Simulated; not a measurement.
Worked example: the barrier

An elementary step of C$_{2}$H$_{8}$OSi, closed shell (C₂H₈OSi (CO[SiH2]C) → CH₄Si ([CH3][SiH]) + CH₄O ([CH3][OH]) (still joined by a long Si–O bond); bonds formed: O2–H4; bonds broken: Si1–H4; bonds weakened to dative contacts: Si1–O2). “Start” is the structure reached by relaxing down from the saddle towards the reactants; PBE0-D4/def2-TZVP structures. The saddle:

| atom | x (Å) | y (Å) | z (Å) |
| --- | --- | --- | --- |
| Si1 | -0.9137 | 0.5251 | 0.3106 |
| O2 | 0.2730 | -0.9382 | 0.4474 |
| C3 | 1.5328 | -0.7030 | 1.0583 |
| H4 | -0.6863 | -0.8216 | 1.2243 |
| H5 | 0.0502 | 1.6716 | 0.4594 |
| C6 | -1.3874 | 0.5360 | -1.5058 |
| H7 | 2.1474 | -0.0973 | 0.3868 |
| H8 | 1.4170 | -0.1642 | 2.0055 |
| H9 | 2.0201 | -1.6609 | 1.2472 |
| H10 | -2.0095 | -0.3216 | -1.7657 |
| H11 | -1.9520 | 1.4452 | -1.7342 |
| H12 | -0.4916 | 0.5288 | -2.1339 |

Basis: def2-TZVPP and def2-QZVPP; cores frozen in the correlated methods.

Energies in eV:

| quantity | saddle | start |
| --- | --- | --- |
| Hartree–Fock, triple zeta (X = 3) | -12085.91456 | -12090.25262 |
| Hartree–Fock, quadruple zeta (X = 4) | -12086.37134 | -12090.71933 |
| MP2 correlation, X = 3 | -20.40607 | -19.57231 |
| MP2 correlation, X = 4 | -21.79919 | -20.96321 |
| CCSD(T) correlation, X = 3 | -22.42254 | -21.57077 |

Question: Work out the barrier at the basis limit: extrapolate Hartree–Fock as E(X) = E∞ + A exp(−7.88 √X) and the MP2 correlation as E(X) = E∞ + B X^−2.97 (the exponents that Neese and Valeev fitted for def2-TZVPP and QZVPP), then add CCSD(T) − MP2 in triple zeta.

Answer: Each step is linear, so take the differences first (saddle − start): Hartree–Fock 4.33806 (X = 3) and 4.34799 (X = 4); MP2 correlation -0.83376 and -0.83598; CCSD(T) correlation -0.85177.
Two points give E∞ = E(4) + w [E(4) − E(3)], with w = 1/(exp(7.88 (2 − √3)) − 1) = 0.1377 for Hartree–Fock and w = 1/((4/3)^2.97 − 1) = 0.7407 for the correlation.
Hartree–Fock: 4.34799 + 0.1377 × 0.00993 = 4.3494 eV.
MP2 correlation: -0.83598 + 0.7407 × (-0.00222) = -0.8376 eV.
CCSD(T) − MP2: -0.85177 − (-0.83376) = -0.0180 eV.
Sum: 4.3494 + (-0.8376) + (-0.0180) = 3.4938 eV, or 80.57 kcal/mol. Plain CCSD(T) in triple zeta gives 3.4863 eV, so the larger basis shifts the result by 0.0075 eV.

No T1 diagnostic of these runs exceeds 0.014. The restricted Hartree–Fock reference is unstable towards an unrestricted one at one or more of these structures.

Losses and insertions of silylenes and their heavier kin drive the gas-phase chemistry of silicon and germanium vapour deposition.

Labels in which every atom is bracketed show which atoms are joined, not bond orders.

For scale, one of the runs: CCSD(T)/def2-TZVPP, 247 basis functions, launched by `dft run in.yaml --threads 4 --pin off --events-out ev --progress --plain --max-ram 9574MiB`. Time: 110 s of wall clock on 4 CPU threads of an Arm Neoverse V1; the host was shared. Peak host memory: 5.1 GiB.
